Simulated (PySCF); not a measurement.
A species of formula C5H3F2N has this rotational fingerprint, computed with PBE0-D3(BJ)/def2-SVP geometry optimisation, gas phase (PySCF 2.14.0):

| Item | Value |
| --- | --- |
| Rotational constants | A = 3883, B = 1788, C = 1224 MHz |
| Dipole components | \|μa\| = 0.00 D, \|μb\| = 1.00 D, \|μc\| = 0.00 D |
| Inertial defect | 0.00 u·Å² |
| κ | -0.58 |

Question: Which candidate fits, each taken in the one conformer that was computed?
A. 3,5-difluoropyridine, `Fc1cncc(F)c1`
B. 2,6-difluoropyridine (`Fc1cccc(F)n1`)
C. `[CH2:1]=[C:2]([F:3])/[C:4]([F:5])=[CH:6]/[C:7]#[N:8]` with C1–C2–C4–F5 0°
D. 2,5-difluoropyridine, `Fc1ccc(F)nc1`
E. 2,3-difluoropyridine, `c1(F)ncccc1F`

Answer: A. It is Fc1cncc(F)c1, an asymmetric top, point group C2v. The candidates at the same level (rigid rotor, commonest isotopes):

```tsv
SMILES	A (MHz)	B (MHz)	C (MHz)	μa (D)	μb (D)	μc (D)	Δ (u·Å²)	point group	rotor
Fc1cncc(F)c1	3883	1788	1224	0.00	1.00	0.00	0.00	C2v	asymmetric top
Fc1cccc(F)n1	3762	1910	1267	0.00	3.54	0.00	0.00	C2v	asymmetric top
Fc1ccc(F)nc1	5881	1480	1183	1.18	1.98	0.00	0.00	Cs	asymmetric top
C=C(F)/C(F)=C/C#N	4872	1223	977.8	4.39	0.13	0.00	0.00	Cs	asymmetric top
Fc1cccnc1F	3326	2334	1372	2.28	2.26	0.00	0.00	Cs	asymmetric top
```

`C=C(F)/C(F)=C/C#N` has B 32 % too low; `Fc1ccc(F)nc1` has A 51 % too high; `Fc1cccnc1F` has B 31 % too high; `Fc1cccc(F)n1` has B 7 % too high. In the right answer the symmetry axis of this C2v structure is b, so μa and μc vanish by symmetry. No structure here is proved a minimum.

Time and hardware: 5 timed runs behind this (PBE0-D3(BJ)/def2-SVP geometry optimisation; inputs of 11 atoms) needed 25 to 90 s of wall time each (median 49 s), on one thread of Arm Neoverse V1 (where recorded). Some hosts were shared, so the times are rough.
